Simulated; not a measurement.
Reactions of CH5ClGeSe (`Cl[CH2][GeH2][SeH]`).

Program: an electronic-structure code. Geometries: PBE0-D4/def2-TZVP. ΔE: electronic, gas phase. CCSD(T)/CBS is the MP2 limit (def2-TZVPP, def2-QZVPP) plus CCSD(T) − MP2 in def2-TZVPP, frozen cores. This one scheme is used for every species. Functionals use def2-TZVPP. B3LYP here is the variant with VWN-RPA as its local correlation; programs differ in this. def2 core potentials past Kr. For Ge, Se, Te, Zr outer-core shells are correlated without core-valence functions, which leaves a few kJ/mol of doubt a bond. Scalar relativity is left out up to krypton. One conformer a species, not always the lowest. Close contacts that the SMILES don't draw, and that count in the energies: Cl···Al 2.50 Å in `[CH3][Al]([CH3])[CH2]Cl`.

| reaction | B3LYP-D4 (eV) | PBE0-D4 (eV) | MP2/CBS(def2) (eV) |
| --- | --- | --- | --- |
| `Cl[CH2][GeH2][SeH]` + `C#CC(F)(F)F` → `C#[C][GeH2][CH2]Cl` + `FC(F)(F)[SeH]` | 0.66 | 0.70 | 0.65 |
| `Cl[CH2][GeH2][SeH]` + `C#[C][Zr]([F])([F])[F]` → `[F][Zr]([F])([F])[SeH]` + `C#[C][GeH2][CH2]Cl` | -0.24 | -0.26 | -0.32 |
| `Cl[CH2][GeH2][SeH]` + tetrafluoromethane → `FC(F)(F)[SeH]` + `[F][GeH2][CH2]Cl` | 0.33 | 0.49 | 0.38 |
| `Cl[CH2][GeH2][SeH]` + `B[CH2][Al]([CH3])[CH3]` → `B[CH2][GeH2][SeH]` + `[CH3][Al]([CH3])[CH2]Cl` | 0.06 | 0.06 | 0.05 |
| `Cl[CH2][GeH2][SeH]` + `C=C(F)Cl` → `C=C(Cl)[SeH]` + `[F][GeH2][CH2]Cl` | -0.24 | -0.15 | -0.40 |
| `Cl[CH2][GeH2][SeH]` + `C[SiH](F)Cl` → `Cl[CH2][GeH3]` + `C[Si](F)(Cl)[SeH]` | -0.04 | -0.07 | -0.06 |
| `Cl[CH2][GeH2][SeH]` + H–F → `FCCl` + `[GeH3][SeH]` | 0.57 | 0.62 | 0.90 |
| `Cl[CH2][GeH2][SeH]` + `O=CC[SiH3]` → `O=CC([SiH3])[SeH]` + `Cl[CH2][GeH3]` | 1.05 | 1.05 | 1.01 |
| `Cl[CH2][GeH2][SeH]` + `[SiH3][TeH]` → `[SiH3][Te]CCl` + `[GeH3][SeH]` | 0.30 | 0.32 | 0.28 |
| `Cl[CH2][GeH2][SeH]` + `O=CO[SiH3]` → `O=C([SeH])O[SiH3]` + `Cl[CH2][GeH3]` | 0.81 | 0.84 | 0.90 |

Give the CCSD(T)/CBS values in the same order. (Best estimate.)

The program gave: 0.62, -0.29, 0.38, 0.04, -0.32, -0.06, 0.77, 1.03, 0.30, 0.88 eV.

Largest T1 diagnostic: 0.017, for `C#[C][Zr]([F])([F])[F]`.

Wall-clock times of runs on species here (2 to 15 atoms): PBE0-D4/def2-TZVPP single point (25 runs), 0.15 to 7.5 s each; B3LYP-D4/def2-TZVPP single point (25 runs), 0.25 to 11 s each; CCSD(T)/def2-QZVPP single point (2 runs), 0.75 to 20 s each; PBE0-D4/def2-TZVP relaxation (24 runs), 0.76 s to 1.9 min each; PBE0-D4/def2-TZVP vibrational analysis (18 runs), 1.2 s to 5.4 min each; CCSD(T)/def2-TZVPP single point (25 runs), 0.25 s to 16 min each. They ran on 2 to 4 threads of various Arm Neoverse processors (where recorded). Some hosts were shared, so the times are rough. The program was a development build.
